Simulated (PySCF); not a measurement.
PySCF input:

```python
from pyscf import gto, scf, dft

mol = gto.M(
    atom='''
    C     1.06085905   -0.42805695    0.10006768
    N     0.05980472    0.40121170    0.30230693
    C    -1.09733299    0.18336432   -0.28443987
    H     2.00738854   -0.23630265    0.58947749
    H     0.97173244   -1.30615331   -0.54587194
    H    -1.26660063   -0.67202789   -0.94465758
    H    -1.91230969    0.87415778   -0.10886333
    ''',
    basis='def2-tzvpd',
    charge=0,
    spin=1,
    verbose=4,
)

mf = dft.UKS(mol, xc='tpss').density_fit(auxbasis='def2-universal-jkfit')
mf.grids.level = 3
mf.conv_tol = 1e-9
mf.max_cycle = 100
mf.max_memory = 1500
mf.kernel()
if not mf.converged:
    mf = mf.newton()
    mf.kernel(mf.make_rdm1())
for _ in range(2):
    mo, _, stable, _ = mf.stability(return_status=True)
    if stable:
        break
    mf.kernel(mf.make_rdm1(mo, mf.mo_occ))
mf.analyze()
```

Problem. Which total energy does the run end on?

Solution. -133.36945 Eh (TPSS/def2-TZVPD).

It need not be the lowest isomer of its formula.
